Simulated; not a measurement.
Geometry optimisation, RKS PBE0-D4/def2-SVP.

Input:

```yaml
crystal:
  periodic: [false, false, false]
  atoms:
    - { symbol: "N", position_ang: [-1.8928, 0.2086, 0.0588] }
    - { symbol: C, position_ang: [-0.6583, 0.3559, -0.6338] }
    - { symbol: Si, position_ang: [-0.69945, 1.92058, -1.59213] }
    - { symbol: C, position_ang: [-0.50549, 0.80635, -3.15964] }
    - { symbol: Se, position_ang: [-0.48319, -0.88979, -2.1273] }
    - { symbol: H, position_ang: [-2.4897, 1.1299, -0.1814] }
    - { symbol: H, position_ang: [-1.757, 0.2633, 1.0852] }
    - { symbol: H, position_ang: [0.25481, 0.30437, 0.00337] }
    - { symbol: H, position_ang: [0.48203, 2.72073, -1.45273] }
    - { symbol: H, position_ang: [-2.01809, 2.59927, -1.58443] }
    - { symbol: H, position_ang: [-1.46489, 0.8659, -3.75374] }
    - { symbol: H, position_ang: [0.39319, 0.9747, -3.67857] }
basis:
  gaussian: { orbitals: def2-SVP }
hamiltonian:
  xc: pbe0
  dispersion: d4
relax:
  f_tol: 0.015
  max_steps: 40
output:
  orbitals: {}
```

Command:

```bash
$ dft run input.yaml --threads 2 --pin off --max-ram 3072MiB --backend cpu --events-out ev --progress --plain --runs-dir out
```

Problem. Where does it end, and by what steps?

Solution. It did not converge within its limit. After 39 steps the energy has fallen by 1.197 eV; Se5 moved furthest, 0.65 Å.

```csv
step,energy less start (eV),largest force component (eV/Å),accepted
0,0.0000,2.958,yes
2,-0.9340,0.411,yes
4,-0.9663,0.539,yes
6,-0.9908,0.358,yes
8,-1.0106,0.346,yes
10,-1.0314,0.094,yes
12,-1.0336,0.043,yes
14,-1.0353,0.077,yes
16,-1.0365,0.154,yes
18,-1.0366,0.096,no
20,-1.0373,0.056,yes
22,-1.0091,1.337,no
24,-1.0376,0.083,yes
26,-1.0380,0.097,yes
28,-1.0249,0.785,no
30,-1.0392,1.173,no
32,-1.0574,0.739,yes
34,-1.1320,1.101,yes
36,-1.0975,0.983,no
38,-1.1957,0.183,yes
39,-1.1972,0.029,yes
```

```xyz
12
Properties=species:S:1:pos:R:3
N -1.659 0.578 0.527
C -0.747 0.532 -0.542
Si -0.705 1.978 -1.773
C -0.421 0.809 -3.225
Se -1.107 -0.712 -2.168
H -2.609 0.793 0.238
H -1.663 -0.253 1.111
H 0.251 0.243 -0.178
H 0.292 3.074 -1.531
H -2.071 2.582 -1.840
H -1.026 0.990 -4.123
H 0.627 0.647 -3.514
```

Time of the run: 94 s on 2 threads of Intel(R) Xeon(R) 6975P-C (Granite Rapids), on a shared host, peak memory 0.36 GiB.
